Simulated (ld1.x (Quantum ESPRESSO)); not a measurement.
# Pseudopotential generation for Tl: TM, PBE, scalar-relativistic.

* Element: thallium (Tl)
* Generator: ld1.x (Quantum ESPRESSO) 7.5
* Type: norm-conserving Troullier–Martins (Kleinman–Bylander form)
* Functional: PBE
* Relativity: scalar-relativistic
* Frozen core: [Xe] 4f14
* Valence charge: 13
* Reference configuration: 5d10 6s1 6p0 (charge +2)
* Partial waves: 6s (bound): rc 2.14 bohr; 6p (bound, empty): rc 2.42 bohr; 5d (bound): rc 2.36 bohr
* Local potential: the d channel
* Core correction: a·sin(br)/r model core, default radius (core density twice the valence density)

All-electron outer shells of the reference configuration (PBE, scalar-relativistic, ld1.x):

```tsv
shell	level (eV)	outermost node (bohr)	outermost maximum (bohr)
5p	-94.00	0.50	0.91
5d	-33.16	0.53	1.11
6s	-25.37	1.04	2.00
6p	-16.03	1.22	2.54
```

(1) Estimate the cutoffs (Ry, on a coarse ladder) from which the occupation-weighted sum of valence levels, in a spherical-Bessel basis at the reference potential, stays within 10 and 1 mRy of its value at 400 Ry.

(2) Does the potential have ghost states?

(3) Which valence shell sets the plane-wave cutoff?

## Answers

(1) 40 Ry and 70 Ry.

(2) Ghost states, extra bound levels that the all-electron valence spectrum of the same l lacks: s at -82.1 eV, p at -19.3 eV. A true bound ghost makes a file unfit for plane-wave use.

(3) 5d: its level needs 40 Ry to come within 1 mRy, against 30 Ry for 6s.

Its largest configuration-test error is -167 meV (5d9 6s2 6p2). 4 of 7 tests not solved or not reliable. Not counted: 5d10 6s0 6p3 (solver errors, printed error -29.3 eV); 5d10 6s1 6p1 (pseudo-atom not self-consistent, printed error +5.5 eV); 5d10 6s2 6p1.3 (solver errors, printed error -4.5 eV); 1 more.

Run time: the calculation behind this needed 2.5 s of wall time on one thread (processor not recorded).
